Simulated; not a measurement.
Results of a calculation; reference values are marked as such.
Question: The mean radii <r> (bohr) of the occupied orbitals of an atom or ion are listed with their occupations. Code: a radial shooting solver on a logarithmic mesh with Libxc functionals. Model: non-relativistic Kohn-Sham, PBE, spin-unpolarised, spherical densities, point nucleus.

| orbital | occ. | <r> |
|---|---|---|
| 1s | 2 | 0.01496 |
| 2s | 2 | 0.06240 |
| 2p | 6 | 0.05256 |
| 3s | 2 | 0.1542 |
| 3p | 6 | 0.1459 |
| 3d | 10 | 0.1259 |
| 4s | 2 | 0.3236 |
| 4p | 6 | 0.3215 |
| 4d | 10 | 0.3145 |
| 4f | 14 | 0.2953 |
| 5s | 2 | 0.6515 |
| 5p | 6 | 0.6736 |
| 5d | 10 | 0.7318 |
| 6s | 2 | 1.465 |
| 6p | 6 | 1.631 |
| 5f | 12 | 0.9634 |

Name the element and its charge.

Answer: Z = 101, mendelevium, charge +3: Md3+ in [Rn] 5f12. The 1s radius gives Z: for a bare nucleus <r> = 1.5/Z, 0.01485 bohr for Z = 101, and screening makes it slightly larger (0.01496 here). The occupations add up to 98, and the charge is Z minus that.

Cost: the calculation behind this needed 0.21 s of wall time on one thread (processor not recorded).
